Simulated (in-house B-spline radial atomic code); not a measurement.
**Ionising Lr5+ with different functionals**

Computed with a B-spline radial code for spherical atoms: four-component Dirac-Coulomb Hamiltonian, Fermi nucleus of rms radius 5.94651 fm, spin-restricted, spherical fractional occupations for the functionals. The ionisation energy is the difference of two self-consistent energies, [Rn] 5f12 → [Rn] 5f11, without Breit or QED terms; ε is the level of the shell that loses the electron (mean over j). The electron is taken from both j subshells in proportion to 2j + 1, so the result is a j average, not the step between ground levels.

Hybrids are left out here: with spherical fractional occupations of an open shell their exact exchange keeps a self-interaction that integer-occupation calculations don't have.

```json
{"method": "LDA VWN5", "rung": "LDA", "ΔSCF (eV)": "83.54", "-ε(5f) (eV)": "73.67"}
{"method": "relativistic LDA", "rung": "LDA", "ΔSCF (eV)": "83.78", "-ε(5f) (eV)": "73.91"}
{"method": "LDA PW92", "rung": "LDA", "ΔSCF (eV)": "83.53", "-ε(5f) (eV)": "73.67"}
{"method": "LDA exchange-only", "rung": "LDA", "ΔSCF (eV)": "81.56", "-ε(5f) (eV)": "71.73"}
{"method": "PBE", "rung": "GGA", "ΔSCF (eV)": "83.27", "-ε(5f) (eV)": "73.40"}
{"method": "PBEsol", "rung": "GGA", "ΔSCF (eV)": "83.30", "-ε(5f) (eV)": "73.43"}
{"method": "BLYP", "rung": "GGA", "ΔSCF (eV)": "82.97", "-ε(5f) (eV)": "73.12"}
{"method": "RPBE", "rung": "GGA", "ΔSCF (eV)": "83.22", "-ε(5f) (eV)": "73.35"}
{"method": "PW91", "rung": "GGA", "ΔSCF (eV)": "83.35", "-ε(5f) (eV)": "73.48"}
{"method": "BP86", "rung": "GGA", "ΔSCF (eV)": "83.35", "-ε(5f) (eV)": "73.49"}
{"method": "AM05", "rung": "GGA", "ΔSCF (eV)": "83.33", "-ε(5f) (eV)": "73.46"}
{"method": "OLYP", "rung": "GGA", "ΔSCF (eV)": "83.86", "-ε(5f) (eV)": "73.95"}
```

(1) How do they compare with the NIST value?

Answers

(1) NIST lists 80 eV ± 2 (tabulated theory, ground level to ground level). Errors run from +1.56 to +3.86 eV; all lie within about twice that uncertainty, so the table can't rank the methods.

Timing: 12 timed runs behind this took 1.6 to 1.9 s of wall time each (median 1.7 s), on one thread (processor not recorded).
